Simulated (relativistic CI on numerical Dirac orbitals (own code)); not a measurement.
**O3+: from the plainest model towards the measured levels**

Calculated with a relativistic CI code on KLI orbitals (one set per configuration, finite nucleus), adding one ingredient at a time: step 1, Dirac-Coulomb, each configuration alone; step 2, with Breit and QED terms; step 3, with configuration mixing; step 4, with scaled Slater integrals (0.85); step 5, with a P86 correlation estimate; step 6, tied to the ionisation limit. P86 is a density functional for the correlation energy, evaluated here for each configuration and added to its levels. Step 6 ties configurations made of the next ion and one excited electron to the ionisation energy of NIST ASD (77.4135 eV, measured): they move by -14156 cm⁻¹, and those with a non-penetrating f or g electron also take the P86 value of the least penetrating other one.

CI space (outside the closed core 1s2): 2s2.2p, 2s.2p2, 2p3, 2s2.3s, 2s2.3d, 2s.2p.3s, 2s.2p.3p, 2s2.4s, 2s.2p.3d, 2s2.4p, 2s2.4d, 2s2.5s, 2s2.5p, 2s2.5d, 2s.2p.4s, 2s2.3p.

Computed minus measured energy above the ground level, in cm⁻¹, for 20 of the 55 excited levels that pair in every step (one J of a term):

| Configuration | Term | J | Measured | Step 1 | Step 2 | Step 3 | Step 4 | Step 5 | Step 6 |
| --- | --- | --- | --- | --- | --- | --- | --- | --- | --- |
| 2s2.2p | 2P° | 3/2 | 386 | 65 | 7 | -11 | -7 | -7 | -7 |
| 2s.2p2 | 4P | 1/2 | 71440 | -17431 | -17479 | -3682 | 905 | 2030 | 2032 |
| 2s.2p2 | 2D | 5/2 | 126936 | -6146 | -6248 | 5792 | 894 | 2029 | 1976 |
| 2p3 | 4S° | 3/2 | 231538 | -14255 | -14386 | -439 | 1434 | 3647 | 3648 |
| 2p3 | 2D° | 5/2 | 255156 | -1663 | -1821 | 7840 | 5466 | 7709 | 7711 |
| 2s2.3s | 2S | 1/2 | 357614 | 2225 | 2160 | 11979 | 9343 | 12486 | -1393 |
| 2s2.3d | 2D | 3/2 | 419534 | 1186 | 1097 | 14646 | 11103 | 14292 | 311 |
| 2s.2p.3s | 4P° | 1/2 | 438849 | -18008 | -18084 | -4495 | -3930 | 642 | 644 |
| 2s.2p.3s | 2P° | 1/2 | 452807 | -16509 | -16600 | -697 | -3160 | 1382 | 935 |
| 2s.2p.3p | 4D | 1/2 | 468337 | -18492 | -18577 | -4629 | -3815 | 1154 | 1156 |
| 2s.2p.3p | 4S | 3/2 | 474478 | -19724 | -19860 | -5910 | -5782 | -813 | -811 |
| 2s2.4s | 2S | 1/2 | 485822 | 1235 | 1156 | 14409 | 10855 | 15787 | 775 |
| 2s.2p.3d | 4F° | 3/2 | 495169 | -18809 | -18907 | -4959 | -4116 | 567 | 568 |
| 2s2.4p | 2P° † | 1/2 | 499995 | -203 | -284 | 12075 | 7992 | 12932 | 417 |
| 2s.2p.3d | 4P° | 3/2 | 504209 | -19298 | -19449 | -5253 | -5730 | -1055 | -1053 |
| 2s2.4d | 2D | 3/2 | 510570 | -730 | -818 | 13436 | 9754 | 14235 | 151 |
| 2s2.5s | 2S | 1/2 | 539368 | 456 | 372 | 12553 | 7616 | 12873 | 785 |
| 2s2.5p | 2P° | 1/2 | 546803 | -828 | -912 | 12212 | 8782 | 14303 | 538 |
| 2s2.5d | 2D | 3/2 | 552030 | -1195 | -1283 | 12909 | 9264 | 14436 | 347 |
| 2s.2p.4s | 4P° | 1/2 | 568901 | -19837 | -19924 | -5869 | -5897 | 579 | 581 |

† marks a pair whose pairing or tabulated value may be wrong; purities and energies in the reasons are those of step 4. The reasons (energies in cm⁻¹) are:
- Under 70 % of the computed level belongs to the term named: 2s2.4p 2P°_1/2 at 499995 (67 %).

Mean absolute errors in cm⁻¹, over all paired levels and for the first 12 configurations († where doubtful pairs are among them):

```tsv
Configuration, levels	Step 1	Step 2	Step 3	Step 4	Step 5	Step 6
all, 55	9590	9679	7634	4557	4993	1673
all but the doubtful, 50	9800	9887	7562	4495	4752	1677
2s2.2p, 1	65	7	11	7	7	7
2s.2p2, 8	8957	9034	6925	1389	1835	1826
2p3, 5	8077	8204	7637	3162	5370	5372
2s2.3s, 1	2225	2160	11979	9343	12486	1393
2s2.3d, 2	1184	1094	14646	11103	14291	310
2s.2p.3s, 7	13867	13980	5176	3178	1409	1025
2s.2p.3p, 13 †	12119	12244	6774	3210	2651	2384
2s2.4s, 1	1235	1156	14409	10855	15787	775
2s.2p.3d, 6 †	18147	18283	3463	4390	1010	789
2s2.4p, 2 †	206	290	12057	7980	12917	416
2s2.4d, 2	729	818	13437	9755	14235	151
2s2.5s, 1	456	372	12553	7616	12873	785
```

The 5 pairs that miss most in step 4, and 2 others, in cm⁻¹. Purity is the weight of the leading LS term in the computed level. A pair is called doubtful where the pairing or the tabulated value may be wrong. Even a pair in which no doubt was found can be wrongly paired or wrongly tabulated, most likely where its miss stands apart from the others of its configuration.

| Level | Measured | Computed | Miss | Purity (%) | Paired by | Pairing |
| --- | --- | --- | --- | --- | --- | --- |
| 2s.2p2 2S_1/2 | 164366 | 159347 | -5019 | 100 | term | no doubt found |
| 2s2.3d 2D_3/2 | 419534 | 430637 | +11103 | 99 | term | no doubt found |
| 2s2.3d 2D_5/2 | 419551 | 430653 | +11102 | 99 | term | no doubt found |
| 2s2.4s 2S_1/2 | 485822 | 496676 | +10855 | 94 | term | no doubt found |
| 2s2.4d 2D_3/2 | 510570 | 520324 | +9754 | 99 | term | no doubt found |
| 2s2.4d 2D_5/2 | 510574 | 520329 | +9755 | 99 | term | no doubt found |
| 2s.2p.3p 2S_1/2 | 554464 | 557706 | +3242 | 68 | term and order | doubtful: the computed level holds only 68 % of that term |

Measured levels: Moore, Selected Tables of Atomic Spectra, NSRDS-NBS 3, section 10. The table was read from a scan.

Without the doubtful pairs the mean absolute error is lowest at step 6 (1677 cm⁻¹). The Breit and QED terms change the computed J = 3/2 level of the ground term (measured 386) from 451 to 393 cm⁻¹. Mixing lowers the computed ground level by 13948 cm⁻¹, with 2p3 as its largest admixture.

Run times: 6 timed runs behind this took up to 0.51 s of wall time each (median under 0.01 s), on one thread of Arm Neoverse N1. The hosts were shared with other jobs.
